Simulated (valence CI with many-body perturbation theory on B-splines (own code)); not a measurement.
# No⁸⁶⁺: calculated level list

Calculated by configuration interaction combined with many-body perturbation theory (CI+MBPT): six valence electrons over a frozen Dirac-Fock core [Ne], a basis of 9 s, 9 p, 8 d, 6 f, 3 g, 1 h functions for each j, with the one-electron correlation potential Σ1 (screened to all orders), the two-electron term Σ2, the three-electron term Σ3, Breit, model QED; selected single and double excitations, second order for the rest, scaled by the run's own slope (own B-spline code, finite nucleus).

No measured spectrum was set against this ion. As an estimate, large intervals hold to a few tenths of a per cent, small ones and those within an open d or f shell to about a per cent. Among the levels kept, up to 1400 cm⁻¹ of a level comes from second order outside the variational space, and about a tenth of that is noise between levels of different J, which matters for small intervals.

Levels 1 to 45 of 56, with energies above the lowest level, (3s^2 3p1/2^2 3p3/2^2) J=2. "Leading %" is the weight of the configuration and term that name the level; weights of strongly mixed levels are sums over their largest components and can fall short, and the name can then belong to a minority configuration. In the jj column 3d3/2^4 stands for four electrons in 3d with j = 3/2. Lifetimes count E1, E2, E3, M1 and M2 decay at the calculated energies, and are blank where another channel may lead or the interval is too uncertain; long ones can be off by a factor of two.

```tsv
No.	Configuration	Term	J	E (× 10³ cm⁻¹)	Leading %	Second component	Lifetime	Leading jj
1	3s2 3p4	3P	2	0.00	67	33 % 3s2 3p4 1D		3s^2 3p1/2^2 3p3/2^2 (100 %)
2	3s2 3p4	1S	0	244.11	66	34 % 3s2 3p4 3P	37.0 ms	3s^2 3p1/2^2 3p3/2^2 (100 %)
3	3s2 3p3 3d	3D°	2	2887.4	33	19 % 3s2 3p3 3d 3F°	45.9 ps	3s^2 3p1/2^2 3p3/2 3d3/2 (100 %)
4	3s2 3p3 3d	3F°	3	2995.1	27	22 % 3s2 3p3 3d 3G°	115 ps	3s^2 3p1/2^2 3p3/2 3d3/2 (100 %)
5	3s2 3p3 3d	3D°	1	3000.6	36	27 % 3s2 3p3 3d 3P°	20.5 ps	3s^2 3p1/2^2 3p3/2 3d3/2 (100 %)
6	3s2 3p3 3d	3P°	0	3004.8	65	23 % 3s2 3p3 3d 5D°	295 ms	3s^2 3p1/2^2 3p3/2 3d3/2 (100 %)
7	3s2 3p3 3d	3F°	4	5764.9	52	23 % 3s2 3p3 3d 5D°	4.32 ns	3s^2 3p1/2^2 3p3/2 3d5/2 (100 %)
8	3s2 3p3 3d	3D°	2	5879.5	34	22 % 3s2 3p3 3d 1D°	883 fs	3s^2 3p1/2^2 3p3/2 3d5/2 (100 %)
9	3s2 3p2 3d2	3F	2	5902.4	41	21 % 3s2 3p2 3d2 5G	15.4 ps	3s^2 3p1/2^2 3d3/2^2 (100 %)
10	3s2 3p3 3d	3D°	3	6084.6	48	15 % 3s2 3p3 3d 3F°	324 fs	3s^2 3p1/2^2 3p3/2 3d5/2 (100 %)
11	3s2 3p2 3d2	3P	0	6222.6	59	24 % 3s2 3p2 3d2 5D	11.1 ps	3s^2 3p1/2^2 3d3/2^2 (100 %)
12	3s2 3p3 3d	3D°	1	6233.0	31	29 % 3s2 3p3 3d 3P°	502 fs	3s^2 3p1/2^2 3p3/2 3d5/2 (100 %)
13	3s2 3p2 3d2	3F	3	8853.9	34	19 % 3s2 3p2 3d2 5G	573 fs	3s^2 3p1/2^2 3d3/2 3d5/2 (100 %)
14	3s2 3p2 3d2	3P	2	8985.3	23	19 % 3s2 3p2 3d2 3F	533 fs	3s^2 3p1/2^2 3d3/2 3d5/2 (100 %)
15	3s2 3p2 3d2	1G	4	9027.3	27	21 % 3s2 3p2 3d2 3H	522 fs	3s^2 3p1/2^2 3d3/2 3d5/2 (100 %)
16	3s2 3p2 3d2	3P	1	9061.7	38	30 % 3s2 3p2 3d2 5D	509 fs	3s^2 3p1/2^2 3d3/2 3d5/2 (100 %)
17	3s2 3p2 3d2	3F	4	11904	34	13 % 3s2 3p2 3d2 5D	292 fs	3s^2 3p1/2^2 3d5/2^2 (100 %)
18	3s2 3p2 3d2	3P	2	12029	23	16 % 3s2 3p2 3d2 1D	264 fs	3s^2 3p1/2^2 3d5/2^2 (100 %)
19	3s2 3p2 3d2	3P	0	12343	62	21 % 3s2 3p2 3d2 1S	242 fs	3s^2 3p1/2^2 3d5/2^2 (99 %)
20	3s2 3p4	3P	1	14152	100		15.6 ps	3s^2 3p1/2 3p3/2^3 (100 %)
21	3s2 3p4	1D	2	14253	67	33 % 3s2 3p4 3P	15.5 ps	3s^2 3p1/2 3p3/2^3 (99 %)
22	3s 3p5	3P°	2	16674	80	8 % 3s2 3p3 3d 3P°	73.0 fs	3s 3p1/2^2 3p3/2^3 (80 %)
23	3s2 3p3 3d	5D°	1	16808	32	18 % 3s 3p5 1P°	186 fs	3s^2 3p1/2 3p3/2^2 3d3/2 (72 %)
24	3s2 3p3 3d	3F°	2	16907	41	31 % 3s2 3p3 3d 5D°	7.86 ps	3s^2 3p1/2 3p3/2^2 3d3/2 (96 %)
25	3s2 3p3 3d	5D°	0	16927	55	24 % 3s2 3p3 3d 3P°	11.9 ps	3s^2 3p1/2 3p3/2^2 3d3/2 (100 %)
26	3s2 3p3 3d	3G°	3	16992	38	25 % 3s2 3p3 3d 3F°	1.15 ps	3s^2 3p1/2 3p3/2^2 3d3/2 (99 %)
27	3s2 3p3 3d	3D°	1	17007	28	20 % 3s 3p5 1P°	98.6 fs	3s^2 3p1/2 3p3/2^2 3d3/2 (67 %)
28	3s2 3p3 3d	3G°	4	17062	50	39 % 3s2 3p3 3d 1G°	78.9 ps	3s^2 3p1/2 3p3/2^2 3d3/2 (100 %)
29	3s2 3p3 3d	3F°	2	17254	69	18 % 3s2 3p3 3d 1D°	329 fs	3s^2 3p1/2 3p3/2^2 3d3/2 (98 %)
30	3s2 3p3 3d	3D°	3	17435	33	27 % 3s2 3p3 3d 1F°	19.5 fs	3s^2 3p1/2 3p3/2^2 3d3/2 (99 %)
31	3s2 3p3 3d	3D°	2	17570	31	23 % 3s2 3p3 3d 3P°	11.7 fs	3s^2 3p1/2 3p3/2^2 3d3/2 (86 %)
32	3s2 3p3 3d	3P°	1	17656	26	22 % 3s2 3p3 3d 3S°	14.5 fs	3s^2 3p1/2 3p3/2^2 3d3/2 (92 %)
33	3s2 3p3 3d	3D°	1	17836	24	20 % 3s 3p5 1P°	7.21 fs	3s^2 3p1/2 3p3/2^2 3d3/2 (68 %)
34	3s 3p4 3d	5D	2	19385	30	23 % 3s 3p4 3d 3D	178 fs	3s 3p1/2^2 3p3/2^2 3d3/2 (93 %)
35	3s 3p4 3d	5P	1	19429	36	19 % 3s 3p4 3d 5D	129 fs	3s 3p1/2^2 3p3/2^2 3d3/2 (93 %)
36	3s 3p4 3d	5D	3	19505	28	15 % 3s 3p4 3d 3F	115 fs	3s 3p1/2^2 3p3/2^2 3d3/2 (96 %)
37	3s 3p4 3d	3F	4	19551	37	23 % 3s 3p4 3d 5F	112 fs	3s 3p1/2^2 3p3/2^2 3d3/2 (93 %)
38	3s 3p4 3d	3D	1	19708	22	11 % 3s 3p4 3d 5P	82.6 fs	3s 3p1/2^2 3p3/2^2 3d3/2 (62 %)
39	3s2 3p3 3d	5D°	4	19737	54	22 % 3s2 3p3 3d 3G°	22.0 ps	3s^2 3p1/2 3p3/2^2 3d5/2 (100 %)
40	3s2 3p3 3d	3D°	3	19743	53	27 % 3s2 3p3 3d 5D°	17.6 ps	3s^2 3p1/2 3p3/2^2 3d5/2 (100 %)
41	3s2 3p2 3d2	5G	2	19745	19	10 % 3s2 3p2 3d2 5F	226 fs	3s^2 3p1/2 3p3/2 3d3/2^2 (69 %)
42	3s 3p4 3d	3D	1	19839	31	27 % 3s2 3p2 3d2 5F	177 fs	3s^2 3p1/2 3p3/2 3d3/2^2 (50 %)
43	3s 3p4 3d	3P	0	19849	54	12 % 3s2 3p2 3d2 3P	72.1 fs	3s 3p1/2^2 3p3/2^2 3d3/2 (71 %)
44	3s2 3p2 3d2	3G	3	19854	17	15 % 3s 3p4 3d 3G	73.4 fs	3s^2 3p1/2 3p3/2 3d3/2^2 (50 %)
45	3s2 3p3 3d	3F°	4	19880	71	26 % 3s2 3p3 3d 1G°	35.1 ps	3s^2 3p1/2 3p3/2^2 3d5/2 (100 %)
```

The ionisation energy to 3s2 3p3 2P°_3/2 of the next ion comes out as 12799 eV (NIST: 12800 ± 240 eV (theoretical)). All 56 levels together are meant to be complete up to 20285 × 10³ cm⁻¹.

Cost: the calculation behind this took 6.2 min (wall time) on one thread of Intel Xeon at 2.3 GHz. The host was shared with other jobs, which can slow a run.
